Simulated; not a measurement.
The numbers below are computed, except where a source is named.
Minus the highest occupied eigenvalue as an estimate of the ionisation energy, Pd to Pd19+. The LB94 potential has the -1/r tail that LDA and GGA lack but no energy functional. Level of theory: Dirac Kohn-Sham, LB94 model potential, spin-unpolarised, spherical densities, finite nucleus; open shells fill j = l - 1/2 first; Fermi nuclear charge, rms radius 4.5318 fm (a radial shooting solver on a logarithmic mesh with Libxc functionals).

species      configuration   HOMO  -e(HOMO) (eV)  <r> (bohr)  IE, NIST (eV)       kind
Pd               [Kr] 4d10  4d5/2          9.526        1.56          8.337       exp.
Pd+               [Kr] 4d9  4d5/2         21.253        1.46           19.4  semi-emp.
Pd2+              [Kr] 4d8  4d5/2         34.720        1.38         32.930  semi-emp.
Pd3+              [Kr] 4d7  4d5/2         49.601        1.31             46     theory
Pd4+              [Kr] 4d6  4d5/2         65.699        1.26             61     theory
Pd5+              [Kr] 4d5  4d5/2         82.884        1.21             84     theory
Pd6+              [Kr] 4d4  4d3/2         101.80        1.16            101     theory
Pd7+              [Kr] 4d3  4d3/2         121.02        1.13            120     theory
Pd8+              [Kr] 4d2  4d3/2         141.12        1.09            141     theory
Pd9+              [Kr] 4d1  4d3/2         162.07        1.06            160     theory
Pd10+                 [Kr]  4p3/2         238.33       0.944          238.6  semi-emp.
Pd11+    [Ar] 3d10 4s2 4p5  4p3/2         262.57       0.928            260     theory
Pd12+    [Ar] 3d10 4s2 4p4  4p3/2         287.40       0.912            286     theory
Pd13+    [Ar] 3d10 4s2 4p3  4p3/2         312.83       0.898            311     theory
Pd14+    [Ar] 3d10 4s2 4p2  4p1/2         345.68       0.865            342     theory
Pd15+    [Ar] 3d10 4s2 4p1  4p1/2         372.80       0.851          369.1  semi-emp.
Pd16+        [Ar] 3d10 4s2  4s1/2         436.57       0.818            427     theory
Pd17+        [Ar] 3d10 4s1  4s1/2         465.72       0.806          457.5  semi-emp.
Pd18+            [Ar] 3d10  3d5/2         803.67       0.349            810     theory
Pd19+             [Ar] 3d9  3d5/2         865.81       0.343            869     theory

Reference values: NIST Atomic Spectra Database (exp. = measured, semi-emp. = semi-empirical, theory = theoretical value adopted there). Spin polarisation and multiplet splitting are left out.

Beside tabulated values, note that spin-unpolarised runs miss the spin-polarisation part of the exchange energy of open shells.

Run times: 20 timed runs behind this needed 0.05 to 2.5 s of wall time each (median 0.08 s), on one thread (processor not recorded).
